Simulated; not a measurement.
Born–Oppenheimer molecular dynamics of ClH₅SSn (8 atoms, charge 0, multiplicity 1). It starts at the highest image of a converged band. Of that band: Beside the main top the profile has a ripple of under 15 meV (maxima at images 2, 5), which may be a very shallow well or noise. Neighbouring images differ by up to 2.7 eV, so the band resolves the path poorly. A vibrational analysis at the climbing image gives one clearly imaginary mode, 1881i cm⁻¹: a first-order saddle point.

Method: RHF/def2-SVP.

* ensemble: NVE (velocity Verlet)
* time step: 0.5 fs
* steps asked: 200
* starting velocities drawn for: 300 K
* seed: 11886

Frames 0.5 fs apart, positions in Å, forces in eV/Å.

Velocities at 30 fs (Å/ps):

```
Sn -0.17 -4.80 0.10
H 31.59 50.08 84.38
H -0.84 14.66 -3.74
H 16.30 6.66 -14.23
Cl -0.12 4.27 -0.61
S -2.27 6.37 -4.06
H 15.80 13.39 -16.74
H 33.92 127.78 89.17
```

```xyz
8
Properties=species:S:1:pos:R:3:forces:R:3 time_fs=30 energy_less_start_eV=-2.009 T=2887
Sn 0.085 -0.320 -0.167 0.20 -1.89 1.77
H 1.326 1.796 3.265 0.18 -1.55 0.26
H 1.358 0.748 -0.283 0.70 0.00 -0.48
H -1.032 0.647 0.707 -0.36 -0.48 -0.31
Cl -0.606 -1.439 -2.104 -0.15 0.47 -0.21
S 0.698 -2.558 1.171 -0.07 2.02 -0.88
H -0.569 -2.741 1.517 -0.31 -0.11 0.10
H 1.418 1.018 3.397 -0.18 1.54 -0.26
8
Properties=species:S:1:pos:R:3:forces:R:3 time_fs=30.5 energy_less_start_eV=-2.054 T=2941
Sn 0.085 -0.322 -0.166 0.36 -1.81 1.71
H 1.342 1.819 3.308 0.02 -0.21 0.03
H 1.359 0.756 -0.286 0.63 -0.09 -0.47
H -1.024 0.649 0.700 -0.43 -0.44 -0.25
Cl -0.606 -1.437 -2.105 -0.16 0.45 -0.23
S 0.696 -2.554 1.169 0.24 2.06 -0.95
H -0.561 -2.735 1.509 -0.63 -0.17 0.19
H 1.435 1.084 3.441 -0.02 0.20 -0.03
8
Properties=species:S:1:pos:R:3:forces:R:3 time_fs=31 energy_less_start_eV=-2.032 T=2913
Sn 0.085 -0.325 -0.166 0.53 -1.71 1.66
H 1.358 1.841 3.350 -0.21 1.56 -0.31
H 1.361 0.763 -0.289 0.54 -0.18 -0.45
H -1.018 0.651 0.692 -0.50 -0.40 -0.19
Cl -0.606 -1.435 -2.105 -0.17 0.43 -0.26
S 0.695 -2.551 1.166 0.52 2.08 -1.02
H -0.555 -2.729 1.501 -0.90 -0.21 0.27
H 1.451 1.150 3.485 0.21 -1.57 0.31
8
Properties=species:S:1:pos:R:3:forces:R:3 time_fs=31.5 energy_less_start_eV=-1.954 T=2818
Sn 0.085 -0.327 -0.166 0.70 -1.62 1.59
H 1.374 1.868 3.392 -0.49 3.36 -0.71
H 1.364 0.769 -0.294 0.44 -0.27 -0.44
H -1.012 0.652 0.683 -0.57 -0.35 -0.14
Cl -0.606 -1.433 -2.105 -0.18 0.41 -0.28
S 0.694 -2.547 1.164 0.72 2.09 -1.06
H -0.551 -2.723 1.494 -1.11 -0.25 0.33
H 1.468 1.213 3.530 0.49 -3.36 0.71
8
Properties=species:S:1:pos:R:3:forces:R:3 time_fs=32 energy_less_start_eV=-1.894 T=2749
Sn 0.085 -0.330 -0.166 0.87 -1.52 1.53
H 1.388 1.902 3.432 -0.69 4.41 -1.01
H 1.368 0.775 -0.299 0.33 -0.37 -0.42
H -1.008 0.652 0.674 -0.63 -0.31 -0.08
Cl -0.606 -1.430 -2.106 -0.19 0.39 -0.31
S 0.693 -2.544 1.162 0.84 2.09 -1.07
H -0.550 -2.718 1.488 -1.23 -0.27 0.36
H 1.487 1.267 3.577 0.69 -4.42 1.01
8
Properties=species:S:1:pos:R:3:forces:R:3 time_fs=32.5 energy_less_start_eV=-1.930 T=2792
Sn 0.085 -0.333 -0.166 1.03 -1.43 1.46
H 1.401 1.947 3.470 -0.68 4.08 -1.00
H 1.373 0.781 -0.306 0.23 -0.46 -0.39
H -1.006 0.651 0.665 -0.68 -0.26 -0.03
Cl -0.606 -1.428 -2.106 -0.20 0.37 -0.33
S 0.692 -2.540 1.159 0.85 2.06 -1.06
H -0.552 -2.713 1.482 -1.23 -0.28 0.36
H 1.507 1.311 3.626 0.68 -4.08 1.00
8
Properties=species:S:1:pos:R:3:forces:R:3 time_fs=33 energy_less_start_eV=-2.037 T=2923
Sn 0.085 -0.335 -0.166 1.18 -1.33 1.40
H 1.412 2.002 3.505 -0.46 2.58 -0.68
H 1.379 0.785 -0.314 0.13 -0.55 -0.36
H -1.004 0.649 0.656 -0.72 -0.22 0.01
Cl -0.606 -1.426 -2.107 -0.21 0.35 -0.36
S 0.691 -2.536 1.157 0.75 2.02 -1.01
H -0.556 -2.710 1.478 -1.12 -0.27 0.33
H 1.528 1.345 3.677 0.46 -2.59 0.68
8
Properties=species:S:1:pos:R:3:forces:R:3 time_fs=33.5 energy_less_start_eV=-2.126 T=3034
Sn 0.085 -0.338 -0.165 1.31 -1.23 1.34
H 1.422 2.063 3.539 -0.14 0.75 -0.21
H 1.385 0.787 -0.322 0.03 -0.63 -0.33
H -1.005 0.647 0.647 -0.75 -0.19 0.05
Cl -0.607 -1.423 -2.107 -0.22 0.33 -0.39
S 0.691 -2.531 1.155 0.55 1.97 -0.94
H -0.564 -2.707 1.474 -0.92 -0.24 0.28
H 1.551 1.373 3.731 0.14 -0.76 0.21
8
Properties=species:S:1:pos:R:3:forces:R:3 time_fs=34 energy_less_start_eV=-2.148 T=3064
Sn 0.085 -0.340 -0.165 1.42 -1.14 1.28
H 1.432 2.126 3.572 0.16 -0.80 0.23
H 1.391 0.789 -0.332 -0.05 -0.69 -0.30
H -1.008 0.645 0.638 -0.77 -0.16 0.08
Cl -0.607 -1.421 -2.107 -0.23 0.30 -0.42
S 0.690 -2.527 1.152 0.28 1.90 -0.85
H -0.573 -2.704 1.470 -0.65 -0.21 0.21
H 1.574 1.399 3.784 -0.16 0.80 -0.24
8
Properties=species:S:1:pos:R:3:forces:R:3 time_fs=34.5 energy_less_start_eV=-2.116 T=3026
Sn 0.085 -0.343 -0.165 1.49 -1.05 1.23
H 1.442 2.187 3.606 0.38 -1.89 0.57
H 1.396 0.788 -0.342 -0.13 -0.75 -0.27
H -1.012 0.642 0.629 -0.77 -0.14 0.10
Cl -0.607 -1.419 -2.108 -0.24 0.28 -0.44
S 0.689 -2.523 1.149 -0.02 1.82 -0.74
H -0.585 -2.702 1.468 -0.33 -0.16 0.13
H 1.597 1.427 3.837 -0.39 1.88 -0.58
8
Properties=species:S:1:pos:R:3:forces:R:3 time_fs=35 energy_less_start_eV=-2.070 T=2970
Sn 0.085 -0.346 -0.164 1.54 -0.96 1.19
H 1.453 2.243 3.641 0.54 -2.54 0.80
H 1.402 0.786 -0.352 -0.20 -0.78 -0.24
H -1.018 0.639 0.621 -0.75 -0.13 0.11
Cl -0.607 -1.416 -2.108 -0.25 0.26 -0.47
S 0.688 -2.518 1.147 -0.34 1.74 -0.64
H -0.596 -2.701 1.465 -0.01 -0.12 0.05
H 1.619 1.459 3.889 -0.54 2.54 -0.81
8
Properties=species:S:1:pos:R:3:forces:R:3 time_fs=35.5 energy_less_start_eV=-2.044 T=2939
Sn 0.085 -0.348 -0.164 1.56 -0.87 1.16
H 1.465 2.293 3.678 0.62 -2.85 0.93
H 1.407 0.782 -0.363 -0.25 -0.81 -0.20
H -1.026 0.635 0.612 -0.72 -0.13 0.11
Cl -0.607 -1.414 -2.109 -0.26 0.23 -0.50
S 0.687 -2.513 1.144 -0.64 1.66 -0.53
H -0.608 -2.699 1.463 0.30 -0.07 -0.03
H 1.639 1.498 3.938 -0.62 2.84 -0.94
```

Of the whole run (100 fs, mean temperature of the second half 3115 K): The conserved energy stayed within 0.78 meV per atom of its start (net change -0.52 meV per atom), so the integration is sound. The kinetic energy rose, since the run started high on the potential surface and went downhill. It ends in pieces (ClH3SSn + H2), so much of that is their flight and rotation, not heat. A run of 0.1 ps of so small a system gives no equilibrium averages. The orbitals stay closed-shell, which can raise the energy where a bond breaks towards radicals; this wasn't checked here.

Run time: 5.2 min on 1 thread of Arm Neoverse V2, on a shared host, peak memory 0.17 GiB.
